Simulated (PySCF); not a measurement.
Structure problem from calculated spectra and properties.

Formula: C3H4Be.

- Dipole: 0.31 D [CAM-B3LYP/def2-SVPD]
- 13C NMR: chemical shifts (computed TMS as zero) by class: 98.3 (1 C), 98.1 (1 C), -13.4 (1 C) ppm [GIAO PBE0/pcSseg-1]
- Triplet: lowest triplet excitation (Tamm–Dancoff): 4.51 eV [TDA CAM-B3LYP/def2-SVPD]
- 1H NMR: chemical shifts (computed TMS as zero) by class: 1.56 (1 H), -0.52 (3 H) ppm [GIAO PBE0/pcSseg-1]
- NMR, other nuclei: isotropic shieldings of nuclei other than C and H, by class: 88 (1 Be) ppm [GIAO PBE0/pcSseg-1]
- UV, strongest line: among the 10 lowest singlet transitions: S6 at 7.79 eV (159 nm, f = 0.708) [TDDFT CAM-B3LYP/def2-SVPD]
- Rotational structure: rotational constants A, B, C: 159.966, 2.899, 2.899 GHz [PBE0-D3(BJ)/def2-SVP]
- Polarisability: 49.3 au [CAM-B3LYP/def2-SVPD]

The electronic properties come from PySCF, for the isolated species, density fitting. Levels stand in brackets. Geometry: PBE0-D3(BJ)/def2-SVP; no solvent, vibrations or thermal averaging. Each NMR value is the plain mean over a class of atoms that symmetry, rotation or inversion makes alike.

Task: Propose a structure and show how it fits.

Result: 3 carbons fall into 3 classes; from least to most shielded: carbon bonded to Be and C (98.3 ppm), carbon bonded to C and H (98.1 ppm), carbon bonded to Be and 3 H (-13.4 ppm). Hydrogen classes from least to most shielded: 1 H on a carbon bonded to C and H (1.56 ppm), 3 H on a carbon bonded to Be and 3 H (-0.52 ppm). The other shieldings belong to: 88 ppm, beryllium bonded to 2 C. The optimised geometry has point group C3v and is a prolate symmetric top. Structure: `[CH3][Be][C]#C` (BeMe(CCH)). The assignments are read from this structure; whether some other isomer fits the data as well wasn't checked.

Wall-clock times with 8 atoms in the input: PBE0/pcSseg-1 NMR shielding, 3.6 s; PBE0-D3(BJ)/def2-SVP geometry optimisation, 5.3 s; TDDFT CAM-B3LYP/def2-SVPD, 18 s. They ran on one thread (processor not recorded). This isn't a like-for-like benchmark.
